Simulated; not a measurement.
Program: an electronic-structure code. Geometries: PBE0-D4/def2-TZVP. ΔE: electronic, gas phase. CCSD(T)/CBS adds triple-zeta CCSD(T) − MP2 to the extrapolated MP2 energy (def2 sets, frozen cores). This one scheme is used for every species. Functionals use def2-TZVPP. B3LYP here is the variant with VWN-RPA as its local correlation; programs differ in this. For Ge outer-core shells are correlated without core-valence functions, which leaves a few kJ/mol of doubt a bond. Scalar relativity is left out up to krypton. One conformer a species, not always the lowest.

`[AlH2][O]C=S` + `N[SiH2][GeH3]` → `[AlH2][NH][SiH2][GeH3]` + `OC=S`  (ligand exchange at the Al–O bond)

CCSD(T)/CBS gives +28.3 kJ/mol.

(1) Another level gave +30.4 kJ/mol. Which?
A. CAM-B3LYP/def2-TZVPP
B. HF/def2-TZVPP
C. B3LYP-D4/def2-TZVPP
D. PBE0-D4/def2-TZVPP

Largest T1 diagnostic among the species: 0.018.

Results:

(1) C. B3LYP-D4 30.4, PBE0-D4 25.1, CAM-B3LYP 34.6, HF/def2-TZVPP 41.8 kJ/mol.

From PBE to PBE0 (25 % exact exchange), in def2-TZVPP and without D4, ΔE moves by +3.2 kJ/mol. In def2-TZVPP, CCSD(T) changes the Hartree–Fock value by −14.6 kJ/mol (the triples alone add −2.5 kJ/mol) and MP2 changes it by −13.7 kJ/mol.

CCSD(T)/CBS has its own doubt, a few kJ/mol and more with outer-core shells, so smaller differences from it don't rank the levels.

Wall-clock times of runs on species here (5 to 12 atoms): PBE0-D4/def2-TZVPP single point (4 runs), 1.1 to 4 s each; PBE0-D4/def2-TZVP vibrational analysis (4 runs), 22 s to 3.2 min each. They ran on 2 to 4 threads of various AMD EPYC, Arm Neoverse and Intel Xeon processors (where recorded). Some hosts were shared, so the times are rough. The program was a development build.
